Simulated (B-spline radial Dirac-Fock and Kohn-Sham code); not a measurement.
**Electron momentum distribution of Rf¹⁰⁰⁺: Compton profiles**

System: Rf¹⁰⁰⁺, configuration 1s2 2s2 (predicted ground configuration).

Input of the calculation (task.json; shells as n, l, electrons):

```json
{"items": [{
  "Z": 104,
  "q": 100,
  "cfg": [[1, 0, 2], [2, 0, 2]],
  "A": 267,
  "rrms": 5.9532,
  "do": ["scatter"],
  "s": [0.0, 0.09, 0.11, 0.12, 0.15, 0.17, 0.2, 0.24, 0.28, 0.33, 0.39, 0.45, 0.53, 0.63, 0.74, 0.87, 1.02, 1.2, 1.41, 1.66, 1.95, 2.29, 2.69],
  "pz": [0, 0.1, 0.2, 0.3, 0.4, 0.5, 0.6, 0.8, 1.0, 1.2, 1.4, 1.6, 1.8, 2.0, 2.5, 3.0, 4.0, 5.0, 7.0, 10.0, 15.0, 20.0, 30.0, 40.0, 60.0, 100.0],
  "hv_scatter": [5000, 10000, 17479.3, 30000, 100000, 200000, 500000, 1000000]
}]}
```

Run with: `python xray_run.py task.json out`

These are calculated numbers from a radial finite-basis atomic code; the model is the impulse approximation on configuration-average Dirac-Fock orbitals. pz is in atomic units of momentum; subshell profiles are per electron, for a selection of subshells; open shells are spread over both j values by their weights.

```
 pz   J total  J 1s1/2   J 2s1/2
  0   0.05405  0.00599    0.0210
1.2   0.05393  0.00599    0.0210
1.4   0.05389  0.00599    0.0210
1.6   0.05384  0.00599    0.0209
1.8   0.05379  0.00598    0.0209
  2   0.05373  0.00598    0.0209
2.5   0.05354  0.00598    0.0208
  3   0.05332  0.00598    0.0207
  4   0.05276  0.00597    0.0204
  5   0.05206  0.00596    0.0201
  7   0.05024  0.00593    0.0192
 10   0.04665  0.00588    0.0174
 15   0.03924  0.00574    0.0139
 20   0.03146  0.00556    0.0102
 30   0.01905  0.00509   0.00443
 40   0.01235  0.00453   0.00165
 60  0.007788  0.00336  0.000533
100  0.004121  0.00164  0.000423
```

J(0) = 0.05405. The 2s1/2 subshell gives the largest part, 78 %.

Mean momentum ⟨p⟩ by subshell (a.u.): 1s1/2 145, 2s1/2 53.4.
